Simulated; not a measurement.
The nuclear charge of the seaborgium ion Sg2+ is varied continuously with 104 electrons held in [Rn] 5f14 6d3 7s1. All-electron calculation, Dirac Kohn-Sham, LDA (Slater exchange, Perdew-Wang correlation), spin-unpolarised, spherical densities, point nucleus; open shells fill j = l - 1/2 first. Program: a radial shooting solver on a logarithmic mesh with Libxc functionals. By the Hellmann-Feynman theorem dE/dZ = E(electron-nucleus)/Z, the electronic potential at the nucleus.

Z,E (hartree),E(electron-nucleus)/Z (hartree),HOMO,e(HOMO) (eV),<r> HOMO (bohr)
105,-39773.3366,-1023.66,6d3/2,-10.424,2.274
105.5,-40287.7741,-1034.11,6d3/2,-15.509,2.123
106,-40807.4747,-1044.71,6d3/2,-21.085,2.005
106.5,-41332.5102,-1055.46,7s1/2,-26.955,2.548
107,-41862.9565,-1066.36,7s1/2,-32.315,2.448

The central difference of E at Z = 106 is -1044.736 hartree, to compare with the third column; the second derivative is -21.3 hartree.

Timing: 5 timed runs behind this needed 0.25 to 0.26 s of wall time each (median 0.25 s), on one thread (processor not recorded).
